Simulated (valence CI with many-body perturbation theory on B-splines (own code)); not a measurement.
Values are calculated unless marked as measured or tabulated.
Sensitivity of CI+MBPT for Cn LXXIII

Method: valence CI with perturbative core correlation (CI+MBPT): four valence electrons over a frozen Dirac-Fock core [Kr], radial functions for each j: 6 s, 6 p, 5 d, 5 f, 1 g, with the one-electron correlation potential Σ1 (screened to all orders), the two-electron term Σ2, the three-electron term Σ3, Breit, model QED; selected single and double excitations, second order for the rest, scaled by the run's own slope (own B-spline code, finite nucleus).

The last digits are not significant, and no measured levels were compared; by estimate large intervals hold to a few tenths of a per cent, small ones and those within an open d or f shell to about a per cent. The list stops below the first excitations out of the core. Only levels of the ground parity were solved; by the run's estimate the other parity begins above the list, which can be wrong where configurations are misplaced. The start configuration was taken from a lighter ion of the sequence.

The reference run has the lowest level (4d3/2^4) J=0 and an ionisation energy of 5589.71 eV. Its largest variational space holds 7044 state functions.

Levels are named by their leading jj configuration (3d3/2^4 stands for four electrons in 3d with j = 3/2), which in mixed levels can hold well under half, so a name can repeat and another be missing.

Changed runs:
A. Breit term on → off; QED terms on → off; three-electron term on → off
B. logarithmic knot step 0.27 → 0.4
C. size limit of the variational space 10000 → 3000
D. box radius (bohr) 2.0456 → 0.48 (bad on purpose)

Excitation energies of the reference run in cm⁻¹, and shifts in cm⁻¹:

```tsv
Level	Reference	A	B	C	D
(4d3/2^3 4d5/2) J=1	1225840	+15511	-4.4	-1.0	
(4d3/2^3 4d5/2) J=4	1296210	+22111	-2.4	-3.6	
(4d3/2^3 4d5/2) J=2	1320060	+18577	-2.9	-3.6	
(4d3/2^3 4d5/2) J=3	1335390	+19346	-2.5	-4.0	
Ionisation energy (eV)	5589.71	+6.44	-0.0087	0	-41.83
```

A blank means that the level has no clear partner in that run.

Timing: 5 timed runs behind this took 23 to 35 s of wall time each (median 32 s), on one thread of Arm Neoverse V2. The hosts were shared with other jobs.
